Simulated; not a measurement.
Results of a calculation; reference values are marked as such.
Question: Ac III, 87 electrons, occupied as [Rn] 7s1. Code: a radial shooting solver on a logarithmic mesh with Libxc functionals. Model: Dirac Kohn-Sham, BLYP, spin-unpolarised, spherical densities, finite nucleus; Fermi nuclear charge, rms radius 5.6697 fm. Some entries of the table are withheld. Estimate them.

orbital  occ.  eigenvalue (eV)  r(max) (bohr)
1s1/2       2        -106779.9       0.008617
2s1/2       2        -19704.88        0.05105
2p1/2       2        -18996.92        0.03671
2p3/2       4        -15746.63        0.04526
3s1/2       2        -4923.025            (1)
3p1/2       2        -4597.895         0.1334
3p3/2       4        -3855.786         0.1504
3d3/2       4        -3328.462         0.1160
3d5/2       6        -3175.321         0.1206
4s1/2       2        -1232.979         0.3210
4p1/2       2        -1087.381         0.3172
4p3/2       4        -897.2596         0.3507
4d3/2       4        -661.8843            (2)
4d5/2       6        -626.6343            (3)
4f5/2       6        -318.1623            (4)
4f7/2       8        -309.2849            (5)
5s1/2       2        -275.1162         0.6751
5p1/2       2        -220.1939            (6)
5p3/2       4        -177.4820            (7)
5d3/2       4              (8)         0.8439
5d5/2       6              (9)         0.8686
6s1/2       2         -54.0303          1.463
6p1/2       2         -38.6615          1.607
6p3/2       4         -31.7398          1.798
7s1/2       1         -14.6624          3.411

Answer: 
(1) 3s1/2 r(max) (bohr): 0.1439
(2) 4d3/2 r(max) (bohr): 0.3392
(3) 4d5/2 r(max) (bohr): 0.3491
(4) 4f5/2 r(max) (bohr): 0.2999
(5) 4f7/2 r(max) (bohr): 0.3042
(6) 5p1/2 r(max) (bohr): 0.6975
(7) 5p3/2 r(max) (bohr): 0.7698
(8) 5d3/2 eigenvalue (eV): -97.1817
(9) 5d5/2 eigenvalue (eV): -91.0010

Timing: the calculation behind this took 0.14 s on one thread (processor not recorded).
